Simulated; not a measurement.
A set of 12 reactions (substitution), with CCSD(T)/CBS values in kJ/mol:

```
                                                                                reaction     ΔE
                               `FCC(F)C(F)F` + `OC(F)(F)F` → `FC(F)C(F)COC(F)(F)F` + H–F  -10.9
                                                 `ClC1(I)CO1` + HBr → `BrC1(I)CO1` + HCl   -5.7
 `C[B](C)[InH2]` + `[F][Zr]([F])([Cl])[SeH]` → `C[Se][Zr]([F])([F])[Cl]` + `C[BH][InH2]`   55.3
        `C/N=C(\C)NC` + `[NH2][Al]([OH])[SiH3]` → `C[O][Al]([NH2])[SiH3]` + `C/N=C(\C)N`   38.2
                                        `CC([SiH3])[SiH3]` + HBr → `CC([SiH3])Br` + SiH₄   44.1
                                               `C/N=C(\C)NC` + `BN` → `BNC` + `C/N=C/NC`   41.4
                                            `C/N=C(\C)NC` + HCl → `C/N=C(/C)Cl` + CH₃NH₂   26.1
                                     `C=C([SiH3])[TeH]` + CH₃OH → `C=C([SiH3])OC` + H₂Te   27.4
`C=[CH][Ge]([Cl])([Cl])[Cl]` + `O[SiH2][SeH]` → `C=C[Se][SiH2]O` + `[Cl][GeH]([Cl])[Cl]`   44.3
                                                `C=C([SeH])BF` + NH₃ → `C=C(N)BF` + H₂Se   12.2
                           `C[CH]([SiH3])[AlH][F]` + H–F → `[F][AlH][CH](F)[SiH3]` + CH₄   74.0
                                  `CCCCCCCC(C)=O` + `OC[SeH]` → `C[Se]CO` + `CCCCCCCC=O`   22.6
```

Isolated molecules relaxed with PBE0-D4/def2-TZVP; ΔE leaves out vibrations. CCSD(T)/CBS adds triple-zeta CCSD(T) − MP2 to the extrapolated MP2 energy (def2 sets, frozen cores). This one scheme is used for every species. Double bonds are as drawn, so ΔE can hold a change between cis and trans. DFT in def2-TZVPP. B3LYP here is the variant with VWN-RPA as its local correlation; programs differ in this. Elements past krypton have def2 core potentials. For Br, Ge, I, In, Se, Te, Zr outer-core shells are correlated without core-valence functions, which leaves a few kJ/mol of doubt a bond. Scalar relativity is left out up to krypton. Each species was taken in one conformer, which may not be the lowest. Close contacts that the SMILES don't draw, and that count in the energies: H···Zr 2.72 Å in `C[Se][Zr]([F])([F])[Cl]`.

(1) Give the mean, mean absolute and largest difference (level minus CCSD(T)/CBS, kJ/mol) for: PBE-D4, r2SCAN-D4, PBE0-D4, B3LYP-D4, ωB97X-V, ωB97M-V, B2PLYP, PBE, HF/def2-TZVPP, MP2/def2-TZVPP, SCS-MP2/def2-TZVPP, MP2/def2-QZVPP, HF/CBS(def2), MP2/CBS(def2). (Estimate.)

The largest T1 diagnostic in the set is 0.016, for `[F][Zr]([F])([Cl])[SeH]` (customary mark 0.02).

CCSD(T)/CBS is a level of theory with its own doubt, and the functionals carry their triple-zeta basis error, so these figures describe this set and don't rank the functionals.

Results:

(1) The program gave:
| level | mean | mean absolute | largest |
| --- | --- | --- | --- |
| PBE-D4 | -4.0 | 6.7 | -16.2 |
| r2SCAN-D4 | -2.8 | 6.5 | -17.5 |
| PBE0-D4 | -1.5 | 5.5 | -13.3 |
| B3LYP-D4 | -4.2 | 6.6 | -21.7 |
| ωB97X-V | -2.8 | 6.6 | -19.3 |
| ωB97M-V | -1.6 | 5.8 | -16.4 |
| B2PLYP | -4.0 | 6.2 | -17.5 |
| PBE | -5.5 | 9.4 | -22.1 |
| HF/def2-TZVPP | -4.8 | 11.0 | -26.2 |
| MP2/def2-TZVPP | 1.1 | 3.3 | 10.7 |
| SCS-MP2/def2-TZVPP | -1.5 | 2.6 | -5.5 |
| MP2/def2-QZVPP | 1.8 | 3.9 | 12.1 |
| HF/CBS(def2) | -4.7 | 10.8 | -25.8 |
| MP2/CBS(def2) | 2.2 | 4.2 | 12.9 |

Wall times of runs on species here (2 to 28 atoms): PBE-D4/def2-TZVPP single point (43 runs), 0.2 to 5.5 s each on 2 to 4 threads, plus one NVIDIA H100 GPU for 4 of the runs; B3LYP-D4/def2-TZVPP single point (43 runs), 0.25 to 13 s each on 2 to 4 threads, plus one NVIDIA H100 GPU for 4 of the runs; B97M-V/def2-TZVPP single point (37 runs), 0.45 to 21 s each on 2 to 4 threads, plus one NVIDIA H100 GPU for 4 of the runs; wB97M-V/def2-TZVPP single point (43 runs), 0.55 to 29 s each on 2 to 4 threads, plus one NVIDIA H100 GPU for 4 of the runs; PBE0-D4/def2-TZVP relaxation (43 runs), 0.65 s to 2 min each on 2 to 4 threads, plus one NVIDIA H100 GPU for 4 of the runs; CCSD(T)/def2-TZVPP single point (43 runs), 0.25 s to 9.9 min each on 2 to 4 threads, plus one NVIDIA H100 GPU for 4 of the runs. They ran on various AMD EPYC, Arm Neoverse and Intel Xeon processors (where recorded). Some hosts and some GPUs were shared, and the program was a development build.
